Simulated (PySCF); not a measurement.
H₆Al₂O₂, singlet, at a GFN2-xTB geometry (such geometries of metal compounds can be far from the true shape), with bond 6-1 at 1.6 times its length. Base run: PySCF with DF-B3LYP/def2-SVP.

Input for PySCF:
```python
from pyscf import gto, scf, dft

mol = gto.Mole()
mol.atom = '''
    Al    1.368479    0.159659    0.003086
    Al   -1.368479   -0.159659   -0.003086
    O    -0.140818    1.207089   -0.005295
    H    -0.251657    2.157200   -0.009463
    H     2.064099    0.246815    1.372003
    H     2.493416    0.281308   -2.182132
    O     0.140818   -1.207089    0.005295
    H     0.251657   -2.157200    0.009463
    H    -2.071565   -0.235690    1.362675
    H    -2.064099   -0.246815   -1.372003
'''
mol.basis = 'def2-svp'
mol.charge = 0
mol.spin = 0
mol.verbose = 4
mol.build()

mf = dft.RKS(mol)
mf.xc = 'b3lyp'
mf = mf.density_fit(auxbasis='def2-universal-jkfit')
mf.kernel()
mf.analyze()
```

Each row names what was changed in the base input (with any setting that the change needs).

| change | ΔE vs base (µEh) | SCF cycles | outcome |
|---|---|---|---|
| base | 0.0 | 9 | converged |
| conv_tol = 1e-6 | 0.0 | 7 | converged |
| level_shift = 0.1 (with mf.max_cycle = 100) | 0.0 | 9 | converged |
| DIIS = EDIIS | - | 50 | not converged |
| conv_tol = 1e-4 | 0.1 | 6 | converged |
| conv_tol = 1e-12 | 0.0 | 12 | converged |
| diis = off (with mf.max_cycle = 100) | - | 100 | not converged |
| damp = 0.5; diis_start_cycle = 5 | 0.0 | 10 | converged |
| diis_space = 4 | 0.0 | 9 | converged |
| DIIS = ADIIS | 0.0 | 14 | converged |
| solver = newton | 0.0 | - | converged |
| conv_tol_grad = 1e-7 | 0.0 | 13 | converged |
| level_shift = 0.3 (with mf.max_cycle = 100) | 0.0 | 14 | converged |
